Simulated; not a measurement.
The numbers below are computed, except where a source is named.
Question: The table gives one normalised radial function P(r) = r R(r) (large component) of Rn+ in [Hg] 6p5 (r in bohr). Level of theory: Dirac Kohn-Sham, PBEsol, spin-unpolarised, spherical densities, finite nucleus; open shells fill j = l - 1/2 first; Fermi nuclear charge, rms radius 5.6915 fm (a radial shooting solver on a logarithmic mesh with Libxc functionals).

| r | P |
|---|---|
| 0.003087 | 0.0002 |
| 0.00415 | 0.0005 |
| 0.005625 | 0.0013 |
| 0.007623 | 0.0029 |
| 0.01033 | 0.0067 |
| 0.01389 | 0.0144 |
| 0.01882 | 0.0306 |
| 0.02551 | 0.0620 |
| 0.03458 | 0.1176 |
| 0.04649 | 0.2015 |
| 0.063 | 0.3092 |
| 0.08539 | 0.3934 |
| 0.1157 | 0.3621 |
| 0.1556 | 0.1338 |
| 0.2109 | -0.2656 |
| 0.2858 | -0.5662 |
| 0.3873 | -0.4270 |
| 0.5207 | 0.1636 |
| 0.7057 | 0.8370 |
| 0.9564 | 1.0983 |
| 1.296 | 0.8675 |
| 1.743 | 0.4681 |
| 2.362 | 0.1664 |
| 3.201 | 0.0366 |
| 4.338 | 0.0044 |
| 5.832 | 0.0003 |
| 7.904 | 0.0000 |

Which n and l does it have? It may be an empty orbital.

Answer: n = 5, l = 2: the number of nodes gives n - l - 1 = 2, the rise at small r points to l (this Dirac orbital starts outside the nucleus as r^gamma with gamma = sqrt((l + 1)^2 - (Z/c)^2) = 2.93; the j = 5/2 orbital of l + 1 starts with the same power, but with a smaller coefficient, and then steepens), and the extent must fit the shell. The curve is that of 5d5/2; the two j differ most near the nucleus, where j = l - 1/2 has the larger amplitude, and in heavy atoms j = l - 1/2 is also the more compact. 5d5/2: eigenvalue -53.259 eV, 2 radial nodes at r = 0.174, 0.486 bohr, <r> = 1.09 bohr, 90 % of the charge inside 1.62 bohr.

Time and hardware: the calculation behind this needed 0.19 s on one thread (processor not recorded).
